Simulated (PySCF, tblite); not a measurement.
The geometries are computed with GFN2-xTB (gas phase). One conformer each, none proved a minimum here. Atom numbers follow the mapped SMILES.

Question: Rank these C–S bonds from shortest to longest.
A. C2–S3 in `[CH2:1]=[CH:2][S:3][CH3:4]` with C1–C2–S3–C4 -1°
B. C1–S2 in `[CH3:1][S:2][Si@@H:3]1[SiH2:4][SiH2:5][Si@H:6]1[CH3:7]` with C1–S2–Si3–Si4 49°, S2–Si3–Si4–Si5 -106°, Si3–Si4–Si5–Si6 -8°, Si4–Si5–Si6–C7 -103°, S2–Si3–Si6–Si5 105°
C. S5–C6 in `[Cl:1][c:2]1[cH:3][cH:4][s:5][cH:6]1`
D. C2–S6 in `[Cl:1][c:2]1[cH:3][cH:4][cH:5][s:6]1`

Answer: C (1.716 Å), D (1.734 Å), A (1.749 Å), B (1.813 Å).

- 1.716 Å: aromatic, thiophene-type sulfur to aromatic CH next to a ring sulfur, in a 5-membered ring
- 1.734 Å: aromatic, aromatic C–Cl carbon to thiophene-type sulfur, in a 5-membered ring
- 1.749 Å: drawn single, alkene CH carbon to sulfide sulfur
- 1.813 Å: drawn single, ends: S-methyl carbon; sulfur bonded to C and Si

Question: Order the C–C distances, shortest first.
A. C2–C3 in `[F:1][CH2:2][CH:3]([F:4])[F:5]` with F1–C2–C3–F4 147°
B. C5–C6 in `[CH3:1][O:2][CH2:3][PH:4][CH2:5][C:6]([F:7])([F:8])[F:9]` with C1–O2–C3–P4 173°, O2–C3–P4–C5 -49°, C3–P4–C5–C6 -81°
C. C2–C3 in `[Cl:1][c:2]1[cH:3][cH:4][s:5][cH:6]1`
D. C2–C3 in `[Cl:1][c:2]1[cH:3][cH:4][cH:5][s:6]1`
E. C1–C2 in `[CH2:1]=[CH:2][S:3][CH3:4]` with C1–C2–S3–C4 -1°

Answer: E (1.323 Å), D (1.359 Å), C (1.417 Å), B (1.506 Å), A (1.529 Å).

- 1.323 Å: drawn double, terminal =CH2 carbon to alkene CH carbon
- 1.359 Å: aromatic, aromatic C–Cl carbon to aromatic CH carbon, in a 5-membered ring
- 1.417 Å: aromatic, aromatic C–Cl carbon to aromatic CH carbon, in a 5-membered ring
- 1.506 Å: drawn single, sp3 carbon bound to phosphorus to CF3 carbon
- 1.529 Å: drawn single, sp3 C–F carbon to CHF2 carbon

Timing: 6 timed runs behind this (inputs of 8 to 19 atoms) took 0.33 to 14 s of wall time each (median 7.2 s), on one thread of AMD EPYC 9R45 or Arm Neoverse V2 (where recorded). Some hosts were shared with other jobs, which can slow a run.
